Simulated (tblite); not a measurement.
C5H10GeO.
Structure used (GFN2-xTB), in Å, numbered top down from 1:
```xyz
17
C5H10GeO angstrom
C     -1.840    1.539    0.661
C     -1.894    0.294    0.230
C     -0.909   -0.314   -0.723
C     -0.318   -1.567   -0.151
C      0.936   -1.769    0.229
O      2.004   -0.941    0.198
Ge     2.320    0.760   -0.057
H     -2.565    1.942    1.347
H     -1.064    2.216    0.335
H     -2.680   -0.371    0.565
H     -0.129    0.416   -0.962
H     -1.430   -0.571   -1.652
H     -1.006   -2.390   -0.023
H      1.225   -2.738    0.626
H      2.147    1.122   -1.510
H      3.754    0.782    0.353
H      1.442    1.600    0.824
```

Method: GFN2-xTB as coded in tblite; computed harmonic values from a numerical Hessian at the method's own geometry, unscaled. Errors from tens to a few hundred cm⁻¹ against measured bands are possible. Modes of hydrogen on germanium can be 10 to 20 % off. One conformer, not necessarily the lowest.

Harmonic wavenumbers (cm⁻¹): 30.2, 53.5, 86.4, 139.3, 208.8, 235.5, 272.2, 422.6, 454.7, 463.1, 558.7, 595.0, 626.6, 676.0, 761.1, 771.7, 807.8, 822.8, 881.1, 891.4, 927.4, 941.1, 1010.9, 1020.3, 1085.7, 1134.7, 1175.5, 1250.8, 1289.7, 1296.3, 1351.4, 1413.1, 1445.3, 1716.1, 1728.2, 1909.6, 1987.0, 2069.3, 2916.6, 2947.1, 3001.4, 3053.3, 3077.5, 3079.5, 3118.4.

A = 2545, B = 1045, C = 792.0 MHz; mass 159.994 u (most abundant isotopes); point group C1, symmetry number 1.

Question: Zero-point energy?

Answer: Half the sum of the wavenumbers: 27852 cm⁻¹ = 333.19 kJ/mol.

Question: Give the ideal-gas entropy at 298.15 K and 1 bar in the rigid-rotor, harmonic-oscillator model (classical rotation).

Answer: Translation 172.15, rotation 123.06, vibration 119.56: S = 414.8 J/(mol K).

Question: And Cp and H(298.15 K) − H(0)?

Answer: Cp = 151.63 J/(mol K), of which vibrations give 118.37 (their classical limit is 45 R = 374.2); H(298.15 K) − H(0) = 27.74 kJ/mol without the zero-point energy, 17.83 from vibrations.

Question: What must be added to the electronic energy to get the Gibbs energy at 298.15 K and 1 bar?

Answer: ZPE + [H(298.15 K) − H(0)] − T·S = 333.19 + 27.74 − 123.67 = 237.26 kJ/mol.

Question: Blend soft modes into free rotors: weight 1/[1 + (100 cm⁻¹/ν̃)⁴] for the oscillator and the rest for a rotor with moment μB/(μ + B), μ = h/(8π²ν), B = 10⁻⁴⁴ kg m². What vibrational entropy results?

Answer: 105.38 J/(mol K) in place of 119.56, which changes −T·S at 298.15 K by +4.23 kJ/mol.

Hindered rotation and anharmonicity are outside this model. Other conformers, if any are populated, would add a mixing term that is left out. The structure is chiral; the term R ln 2 for an equal mix with its mirror image is left out.

Cost: the GFN2-xTB harmonic vibrations run behind this (17 atoms in its input) needed 0.52 s of wall time on one thread of Arm Neoverse V1. The host was shared with other jobs.
